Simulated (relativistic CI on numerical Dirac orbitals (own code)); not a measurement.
Radial Dirac CI calculation of Hs77+.

Command:

```sh
python run_levels.py task.json out
```

Input:

```
atom Hs  Z=108  charge=77  electrons=31
nucleus A=269  rms_radius_fm=5.9666
hamiltonian dirac-coulomb  breit=on  qed=on  c_scale=1
orbitals kli  potential=per-configuration
slater_scale 1
correlation none
mixing on
grid step=0.0125 r_max=2
scf mixing=0.4 start=green max_iterations=150 tolerance=2e-08 node_fill=0
configurations
  [Ar] 3d10 4s2 4p
end
```

Output:

```
SCF 1: [Ar] 3d10 4s2 4p
 iter      energy (Ha)   residual   last orbital (Ha)
    1    -36667.451633   8.99e+00   -305.46953
    2    -36843.993310   5.21e+00   -270.49621
    3    -36930.903131   2.14e-01   -227.83683
    4    -36931.118824   1.07e-01   -227.77697
    5    -36931.174713   8.04e-04   -227.14612
    6    -36931.174653   3.71e-05   -227.14777
    7    -36931.174648   1.04e-05   -227.14748
    8    -36931.174647   1.52e-07   -227.14753
    9    -36931.174647   1.11e-07   -227.14753
   10    -36931.174647   1.06e-10   -227.14753
orbital energies (Ha): 3s -530.7456  3p1/2 -515.1311  3p3/2 -433.7509  3d3/2 -410.5392  3d5/2 -395.6564  4s -263.2763  4p1/2 -256.2364  4p3/2 -227.1475
configuration averages (Ha): Dirac-Coulomb, Breit, QED
  4p                          -36931.174647   63.656559   49.327016
levels: no., configuration, term, J, E (cm-1), weight
   1 4p                     2P*  1/2              0.0  1.00
   2 4p                     2P*  3/2        6284815.2  1.00
lowest total energy -36837.281594 Ha
end: converged
```

Against the reference input this run has: node fill of the KLI weights 0. The reference run ends at -36837.303503 Ha with Breit and QED terms.
